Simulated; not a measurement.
The gradient vanishes at this geometry of MnO2Cl3.

```xyz
6

Mn    -0.0213     0.0000     0.0000
O      0.2038     0.0000     1.5742
O      0.2038     0.0000    -1.5742
Cl     2.1577     0.0000     0.0000
Cl    -1.1426     1.7873     0.0000
Cl    -1.1426    -1.7873     0.0000
```
Charge 0, spin multiplicity 1.

Question: Is this stationary point a minimum or a saddle point for PBE0-D3(BJ)/def2-TZVP, restricted? Give the evidence from the Hessian.

Answer: First-order saddle, 187i cm⁻¹. Vibrational wavenumbers (cm⁻¹): 187i, 110, 127, 196, 255, 280, 292, 343, 448, 451, 952, 955. The lowest imaginary mode moves mainly O2, O3. Stepping along it and relaxing lowers the energy by 0.125 eV: the bonds are kept, in a shape that is five-coordinate with largest angles of 148° and 133° (that point against this one: Cl–Mn 2.06/2.18 against 2.11/2.18 Å; sorted bond angles differing by up to 15°), and the point group is then C2v (minimum). The finite-difference Hessian keeps the D3 coordination weights fixed. Another start of this set ends 1.38 eV lower than the final point (five-coordinate with largest angles of 132° and 132°, with a short O···O contact of 1.33 Å; Cs).
